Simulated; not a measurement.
Calculated with an electronic-structure code (gas phase, PBE0-D4/def2-TZVP geometries, no zero-point term in ΔE). CCSD(T)/CBS adds triple-zeta CCSD(T) − MP2 to the extrapolated MP2 energy (def2 sets, frozen cores). DFT in def2-TZVPP. B3LYP here is the variant with VWN-RPA as its local correlation; programs differ in this. For Ge outer-core shells are correlated without core-valence functions, which leaves a few kJ/mol of doubt a bond. Scalar relativity is left out up to krypton. Each species was taken in one conformer, which may not be the lowest.

Consider the formal exchange of groups at a Ge–O bond: `[CH3][Al]([F])[O][GeH3]` + `B1CBO1` → `[GeH3][CH]1BOB1` + `[CH3][Al]([OH])[F]`.

```csv
level,ΔE (kcal/mol),difference from CCSD(T)/CBS
r2SCAN-D4,6.3,1.0
B3LYP-D4,7.3,2.0
ωB97X-V,7.4,2.1
ωB97M-V,6.5,1.2
B2PLYP,7.8,2.5
r2SCAN,6.4,1.1
PBE0,5.6,0.3
B3LYP,8.4,3.1
HF/def2-TZVPP,12.3,7.0
MP2/def2-TZVPP,5.1,-0.2
SCS-MP2/def2-TZVPP,7.0,1.7
HF/def2-QZVPP,12.8,7.5
MP2/def2-QZVPP,4.8,-0.5
HF/CBS(def2),12.8,7.5
MP2/CBS(def2),4.4,-0.9
CCSD/CBS(def2),6.0,0.7
CCSD(T)/CBS,5.3,0
```

Largest T1 diagnostic among the species: 0.014.

In def2-TZVPP, CCSD(T) changes the Hartree–Fock value by −6.3 kcal/mol (the triples alone add −0.8 kcal/mol) and MP2 changes it by −7.2 kcal/mol. The D4 term adds −1.1 kcal/mol with B3LYP and −0.6 kcal/mol with PBE0; it sums over pairs of atoms, weighted by their polarisabilities, and B3LYP, whose exchange is more repulsive, gets the larger term.

CCSD(T)/CBS has its own doubt, a few kJ/mol and more with outer-core shells, so smaller differences from it don't rank the levels.

Wall times of runs on species here (8 to 11 atoms): PBE0-D4/def2-TZVPP single point (4 runs), 1.8 to 4.3 s each; B97M-V/def2-TZVPP single point (3 runs), 4 to 6.5 s each; MP2/def2-QZVPP single point (4 runs), 9.5 to 33 s each; PBE0-D4/def2-TZVP vibrational analysis (3 runs), 45 to 98 s each. They ran on 2 to 4 threads of Arm Neoverse V1 or Intel Xeon 6975P-C (where recorded). Some hosts were shared, so the times are rough. The program was a development build.
